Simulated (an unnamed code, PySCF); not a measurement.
C2H10Al2O2Si, singlet, at a GFN2-xTB geometry (such geometries of metal compounds can be far from the true shape). Base run: PySCF with CASSCF(2,3)/STO-3G.

Input for PySCF:
```python
from pyscf import gto, scf, mcscf
import numpy

mol = gto.M(
    atom='''
Al   -1.93007193   -0.56011339   -0.17467025
C    -3.53032739   -1.69313486    0.21605545
C    -2.19757705    0.92892420   -1.48313606
Si    0.27131033   -0.86453212    0.81402966
Al    2.03520403    0.64532815    0.13349280
O     2.10689590    2.08955290    0.94319373
O     3.00818649    0.15259557   -1.11380351
H    -3.98027217   -2.08852753   -0.70431826
H    -4.32774392   -1.12923553    0.71751321
H    -3.31426359   -2.55838414    0.85461104
H    -3.16368135    1.43091103   -1.34834901
H    -1.42715455    1.70688083   -1.40334651
H    -2.18107161    0.59436960   -2.52754051
H     0.75229620   -2.27100718    0.62667711
H     0.17867458   -0.83202086    2.30955794
H     2.17036262    2.91583782    1.40164475
H     3.57455956   -0.12509006   -1.82019643
''',
    basis='sto-3g',
    verbose=4,
)

mf = scf.RHF(mol)
mf.kernel()
mc = mcscf.CASSCF(mf, 3, 2)
mc.fix_spin_(ss=0.0)
mc.kernel()
occ = numpy.linalg.eigvalsh(mc.fcisolver.make_rdm1(mc.ci, mc.ncas, mc.nelecas))[::-1]
ss = mc.fcisolver.spin_square(mc.ci, mc.ncas, mc.nelecas)[0]
print('natural occupations', occ.round(4), ' <S^2>', round(ss, 4))
```

Programs used: unnamed code, PySCF; a row that names a program was run with it.

Variants of this job, named by their change:

| change | ΔE vs base (mEh) | natural occupations | <S^2> of the state |
|---|---|---|---|
| base | 0.000 | 1.98 0.02 0.00 | 0.00 |
| active space = 6 electrons, 6 orbitals | ? | ? | 0.00 |
| state_average = 2 states | 5.192 | - | - |
| active space = 4 electrons, 3 orbitals | 0.390 | 2.00 1.98 0.02 | 0.00 |
| active space = 8 electrons, 9 orbitals | ? | ? | 0.00 |
| code = unnamed; correction = SC-NEVPT2, all electrons | ? | - | - |
| code = unnamed | -5.143 | - | - |
| start = MP2 natural orbitals | -0.245 | 1.98 0.02 0.00 | 0.00 |
| fix_spin_ = off | 0.000 | 1.98 0.02 0.00 | 0.00 |
| solver = newton | 0.000 | 1.98 0.02 0.00 | 0.00 |
| active space = 4 electrons, 5 orbitals | -13.229 | 1.98 1.97 0.03 0.02 0.00 | 0.00 |

Q: What belongs in the gaps?

A: 
- active space = 6 electrons, 6 orbitals, ΔE vs base (mEh): -30.892
- active space = 6 electrons, 6 orbitals, natural occupations: 1.98 1.97 1.97 0.03 0.03 0.02
- active space = 8 electrons, 9 orbitals, ΔE vs base (mEh): -50.480
- active space = 8 electrons, 9 orbitals, natural occupations: 1.98 1.98 1.97 1.97 0.03 0.03 0.02 0.02 0.00
- code = unnamed; correction = SC-NEVPT2, all electrons, ΔE vs base (mEh): -263.3

Active orbitals are taken around the Fermi level unless the row says otherwise; CASSCF can end in different local minima, and two programs can end on different orbitals. State-averaged rows give the lowest state.
